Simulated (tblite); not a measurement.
Compound: C₆H₈BFO.
Numbering: `[BH2:1][CH2:2][O:3]/[C:4]([C:5]#[CH:6])=[CH:7]\[CH2:8][F:9]` (hydrogens: H10, H11 on B1; H12, H13 on C2; H14 on C6; H15 on C7; H16, H17 on C8)

Computed with GFN2-xTB (tblite), gas phase: L-BFGS steps from a force-field or distance-geometry start until the largest atomic force falls under 0.01 eV/Å.

Step 14: E = -730.1603 eV
```
atom  x, y, z in Å  |  force x, y, z in eV/Å
B1      2.3276   -0.8632    1.6131   -0.011  -0.005  -0.012
C2      1.6915   -0.0110    0.4327    0.026  -0.032  -0.001
O3      0.2964   -0.2905    0.4018   -0.013  -0.010   0.080
C4     -0.4646    0.3400   -0.5191   -0.012  -0.015   0.069
C5      0.0836    1.2984   -1.4113   -0.062   0.001  -0.004
C6      0.4811    2.1138   -2.1974    0.005   0.025  -0.025
C7     -1.7741    0.0460   -0.5962    0.000  -0.018  -0.053
C8     -2.4024   -0.9552    0.3151   -0.030  -0.017  -0.023
F9     -2.3388   -0.5467    1.6347   -0.071  -0.008  -0.011
H10     3.2338   -1.5719    1.4227    0.070   0.088   0.005
H11     1.8328   -0.7834    2.6657   -0.020  -0.047  -0.027
H12     1.8423    1.0609    0.6546    0.034  -0.045  -0.089
H13     2.1046   -0.1963   -0.5674    0.090   0.014   0.031
H14     0.7989    2.8282   -2.8959    0.083   0.020   0.007
H15    -2.3821    0.5577   -1.3184   -0.095   0.023  -0.021
H16    -1.8769   -1.9175    0.2757    0.035   0.014   0.031
H17    -3.4606   -1.0973    0.0798   -0.029   0.012   0.040
```

Step 15: E = -730.1625 eV
```
atom  x, y, z in Å  |  force x, y, z in eV/Å
B1      2.3291   -0.8609    1.6100    0.005  -0.036   0.022
C2      1.6908   -0.0121    0.4312    0.028  -0.038   0.013
O3      0.2960   -0.2905    0.4056   -0.011  -0.017   0.077
C4     -0.4632    0.3401   -0.5152   -0.054  -0.026   0.037
C5      0.0834    1.2964   -1.4089   -0.012   0.063  -0.043
C6      0.4828    2.1120   -2.1945   -0.022  -0.038   0.038
C7     -1.7721    0.0464   -0.5967   -0.049  -0.028  -0.037
C8     -2.4026   -0.9537    0.3129   -0.030  -0.041   0.021
F9     -2.3426   -0.5466    1.6326   -0.062   0.021   0.025
H10     3.2403   -1.5656    1.4235    0.053   0.107   0.008
H11     1.8254   -0.7856    2.6589   -0.008  -0.053  -0.022
H12     1.8409    1.0591    0.6486    0.048   0.003  -0.065
H13     2.1020   -0.1970   -0.5680    0.097  -0.008  -0.022
H14     0.8015    2.8254   -2.8914    0.096   0.055  -0.031
H15    -2.3821    0.5579   -1.3172   -0.079   0.035  -0.034
H16    -1.8763   -1.9147    0.2783    0.049  -0.016   0.009
H17    -3.4603   -1.0985    0.0805   -0.048   0.016   0.004
```

Step 16: E = -730.1653 eV
```
atom  x, y, z in Å  |  force x, y, z in eV/Å
B1      2.3313   -0.8586    1.6064    0.019  -0.059   0.058
C2      1.6907   -0.0141    0.4295    0.019  -0.035   0.014
O3      0.2954   -0.2908    0.4118   -0.009  -0.003   0.033
C4     -0.4627    0.3399   -0.5096   -0.092  -0.021  -0.020
C5      0.0820    1.2945   -1.4063    0.040   0.110  -0.062
C6      0.4847    2.1100   -2.1912   -0.042  -0.086   0.089
C7     -1.7711    0.0464   -0.5980   -0.094  -0.035  -0.007
C8     -2.4036   -0.9526    0.3106   -0.029  -0.056   0.061
F9     -2.3484   -0.5457    1.6304   -0.048   0.048   0.053
H10     3.2499   -1.5558    1.4246    0.042   0.120   0.011
H11     1.8161   -0.7896    2.6500    0.004  -0.063  -0.008
H12     1.8404    1.0569    0.6401    0.062   0.048  -0.033
H13     2.1011   -0.1986   -0.5686    0.083  -0.037  -0.070
H14     0.8069    2.8230   -2.8863    0.094   0.065  -0.047
H15    -2.3841    0.5588   -1.3163   -0.039   0.033  -0.028
H16    -1.8747   -1.9117    0.2815    0.051  -0.040  -0.009
H17    -3.4609   -1.0999    0.0813   -0.061   0.011  -0.035
```

Step 17: E = -730.1688 eV
```
atom  x, y, z in Å  |  force x, y, z in eV/Å
B1      2.3350   -0.8565    1.6027    0.018  -0.060   0.079
C2      1.6914   -0.0168    0.4276    0.002  -0.018  -0.002
O3      0.2946   -0.2909    0.4201   -0.008   0.033  -0.051
C4     -0.4637    0.3392   -0.5027   -0.110  -0.003  -0.090
C5      0.0797    1.2928   -1.4031    0.077   0.120  -0.045
C6      0.4870    2.1075   -2.1869   -0.040  -0.093   0.101
C7     -1.7719    0.0458   -0.5995   -0.117  -0.037   0.031
C8     -2.4059   -0.9523    0.3092   -0.028  -0.057   0.085
F9     -2.3567   -0.5430    1.6287   -0.035   0.060   0.063
H10     3.2638   -1.5411    1.4263    0.040   0.123   0.016
H11     1.8039   -0.7961    2.6381    0.018  -0.079   0.022
H12     1.8408    1.0553    0.6288    0.076   0.067  -0.001
H13     2.1018   -0.2025   -0.5699    0.044  -0.061  -0.095
H14     0.8160    2.8207   -2.8799    0.073   0.040  -0.031
H15    -2.3880    0.5603   -1.3157    0.014   0.018  -0.006
H16    -1.8718   -1.9086    0.2850    0.036  -0.049  -0.015
H17    -3.4629   -1.1019    0.0811   -0.060  -0.003  -0.062
```

Q: Estimate the geometry and energy of step 18. (The exact step hangs on the optimiser's Hessian estimate; all steps are aligned on step 17, rigid shifts and turns removed.)

A: E = -730.1729 eV, largest force 0.174 eV/Å
```
atom  x, y, z in Å  |  force x, y, z in eV/Å
B1      2.3402   -0.8545    1.5995   -0.004  -0.035   0.071
C2      1.6926   -0.0198    0.4252   -0.017   0.009  -0.032
O3      0.2934   -0.2902    0.4288   -0.005   0.074  -0.151
C4     -0.4671    0.3382   -0.4960   -0.094   0.022  -0.145
C5      0.0770    1.2917   -1.3990    0.080   0.086   0.002
C6      0.4898    2.1047   -2.1817   -0.011  -0.049   0.066
C7     -1.7752    0.0447   -0.6002   -0.105  -0.029   0.066
C8     -2.4097   -0.9530    0.3093   -0.027  -0.041   0.084
F9     -2.3671   -0.5380    1.6278   -0.028   0.049   0.052
H10     3.2820   -1.5215    1.4285    0.044   0.119   0.025
H11     1.7894   -0.8055    2.6240    0.033  -0.099   0.064
H12     1.8426    1.0548    0.6157    0.087   0.047   0.021
H13     2.1038   -0.2094   -0.5723   -0.014  -0.074  -0.086
H14     0.8286    2.8183   -2.8724    0.038  -0.009   0.011
H15    -2.3930    0.5622   -1.3150    0.063  -0.007   0.024
H16    -1.8680   -1.9058    0.2885    0.002  -0.040  -0.001
H17    -3.4662   -1.1048    0.0794   -0.042  -0.025  -0.068
```

The energy changes by -0.0041 eV. The first-order estimate −F·Δx gives -0.0055 eV and the mean of the old and new forces, exact on a quadratic surface, -0.0041 eV. The step makes an angle of 74° with the force vector and moves no atom by more than 0.027 Å.

What follows is the cost of the whole relaxation. Hardware: an Arm Neoverse V2 with one thread, shared host with 32 logical CPUs at a one-minute load of 5.7. Cost: 0.6 s.
